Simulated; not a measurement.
Breaking the B1–H2 bond in C2H5B (SMILES BC=C) (multiplicity 1 held, fragments rigid). Energies count from the point at 1.194 Å.
Geometry at that point (charge 0, multiplicity 1):
```xyz
8

B     -0.1923     0.1348     1.3423
H     -0.5044     1.2852     1.4115
H     -0.1370    -0.5154     2.3402
C      0.1272    -0.4665    -0.0333
C      0.0609     0.2767    -1.1477
H      0.4154    -1.5096    -0.1414
H      0.2806    -0.1186    -2.1346
H     -0.2211     1.3232    -1.1013
```

Restricted levels (R-, RO-) in cc, def2 and unpolarised 6-31G sets keep to the state of the molecule at rest. Active spaces are followed from a long bond inwards. Curves can end on different states.

Frozen-core correlation.

The values were computed with Gaussian orbitals. Values without a source in brackets are computed.

R-PBE/cc-pVTZ gives 126.71 kcal/mol for the energy at R = 3.821 Å.

**Question.** Where do these levels fall relative to PBE: R-r2SCAN/cc-pVTZ, R-B3LYP/cc-pVTZ, R-wB97X-V/cc-pVTZ, R-MP2/cc-pVTZ, R-CCSD(T)/cc-pVTZ, SC-NEVPT2 on CASSCF(2,2)/cc-pVTZ, FIC-MRCISD+Q on CASSCF(2,2)/cc-pVTZ.

**Answer.** R-r2SCAN/cc-pVTZ 7.94; R-B3LYP/cc-pVTZ 9.81; R-wB97X-V/cc-pVTZ 28.95; R-MP2/cc-pVTZ 19.47; R-CCSD(T)/cc-pVTZ -31.92; SC-NEVPT2 on CASSCF(2,2)/cc-pVTZ -20.91; FIC-MRCISD+Q on CASSCF(2,2)/cc-pVTZ -17.92 kcal/mol. 4 of 7 lie above PBE; the widest gap is to R-CCSD(T)/cc-pVTZ. That value, well below both multireference levels, is a failure of CCSD(T) on a closed-shell reference at a nearly broken bond, where the perturbative triples overshoot, and not the bond's true energy.

Doubts at one or more of the structures used: a restricted determinant that unrestricted orbitals would lower (R-PBE/cc-pVTZ, R-r2SCAN/cc-pVTZ, R-B3LYP/cc-pVTZ, R-wB97X-V/cc-pVTZ, R-MP2/cc-pVTZ, R-CCSD(T)/cc-pVTZ); other coupled-cluster roots lie near (R-CCSD(T)/cc-pVTZ); T1 above 0.05 (R-CCSD(T)/cc-pVTZ).
